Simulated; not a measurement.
Reactions of `C#[C][GeH2][SiH3]`.

Gas-phase electronic energies from the program, PBE0-D4/def2-TZVP geometries. CCSD(T)/CBS is the MP2 limit (def2-TZVPP, def2-QZVPP) plus CCSD(T) − MP2 in def2-TZVPP, frozen cores. This one scheme is used for every species. def2 core potentials past Kr. For Ge, Sn outer-core shells are correlated without core-valence functions, which leaves a few kJ/mol of doubt a bond. Scalar relativity is left out up to krypton. One conformer a species, not always the lowest.

```json
{"reaction": "`C#[C][GeH2][SiH3]` + CH₃SH → `C[S][GeH2][SiH3]` + `C#C`", "MP2/CBS(def2) (kJ/mol)": "-30", "CCSD/CBS(def2) (kJ/mol)": "-27"}
{"reaction": "`C#[C][GeH2][SiH3]` + CH₃NH₂ → `C[NH][GeH2][SiH3]` + `C#C`", "MP2/CBS(def2) (kJ/mol)": "24", "CCSD/CBS(def2) (kJ/mol)": "23"}
{"reaction": "`C#[C][GeH2][SiH3]` + `OBOCF` → `FCOBO[SiH3]` + `C#[C][GeH3]`", "MP2/CBS(def2) (kJ/mol)": "-71", "CCSD/CBS(def2) (kJ/mol)": "-71"}
{"reaction": "`C#[C][GeH2][SiH3]` + `ClBCl` → `[SiH3][GeH2][B](Cl)Cl` + `C#C`", "MP2/CBS(def2) (kJ/mol)": "18", "CCSD/CBS(def2) (kJ/mol)": "18"}
{"reaction": "`C#[C][GeH2][SiH3]` + `CB(C)N` → `CB(C)N[SiH3]` + `C#[C][GeH3]`", "MP2/CBS(def2) (kJ/mol)": "-25", "CCSD/CBS(def2) (kJ/mol)": "-22"}
{"reaction": "`C#[C][GeH2][SiH3]` + `CC[Si]O` → `CC[Si]O[SiH3]` + `C#[C][GeH3]`", "MP2/CBS(def2) (kJ/mol)": "-78", "CCSD/CBS(def2) (kJ/mol)": "-78"}
{"reaction": "`C#[C][GeH2][SiH3]` + `[OH][Sn][F]` → `[F][Sn][O][SiH3]` + `C#[C][GeH3]`", "MP2/CBS(def2) (kJ/mol)": "-98", "CCSD/CBS(def2) (kJ/mol)": "-97"}
{"reaction": "`C#[C][GeH2][SiH3]` + `CB(O)[SiH3]` → `CB(O)[SiH2][SiH3]` + `C#[C][GeH3]`", "MP2/CBS(def2) (kJ/mol)": "12", "CCSD/CBS(def2) (kJ/mol)": "11"}
{"reaction": "`C#[C][GeH2][SiH3]` + `CNCN` → `C#CN(C)CN` + `[SiH3][GeH3]`", "MP2/CBS(def2) (kJ/mol)": "54", "CCSD/CBS(def2) (kJ/mol)": "56"}
{"reaction": "`C#[C][GeH2][SiH3]` + `FC1(F)C[SiH2]1` → `FC1([SiH3])C[SiH2]1` + `C#[C][GeH2][F]`", "MP2/CBS(def2) (kJ/mol)": "-111", "CCSD/CBS(def2) (kJ/mol)": "-98"}
```

(1) Give the CCSD(T)/CBS values in the same order. (Estimate.)

Largest T1 diagnostic: 0.018, for `[OH][Sn][F]`.

## Answers

(1) Computed: -28, 23, -68, 16, -21, -75, -93, 10, 55, -98 kJ/mol.

Wall times of runs on species here (4 to 15 atoms): PBE0-D4/def2-TZVPP single point (25 runs), 0.35 to 6.5 s each on 2 to 4 threads, plus one NVIDIA H100 GPU for one of the runs; MP2/def2-QZVPP single point (20 runs), 3.6 to 42 s each on 2 to 4 threads, plus one NVIDIA H100 GPU for one of the runs; PBE0-D4/def2-TZVP relaxation (25 runs), 2.4 s to 1.8 min each on 2 to 4 threads, plus one NVIDIA H100 GPU for one of the runs; PBE0-D4/def2-TZVP vibrational analysis (18 runs), 6 s to 4.8 min each on 2 to 4 threads. They ran on various AMD EPYC, Arm Neoverse and Intel Xeon processors (where recorded). Some hosts and some GPUs were shared, and the program was a development build.
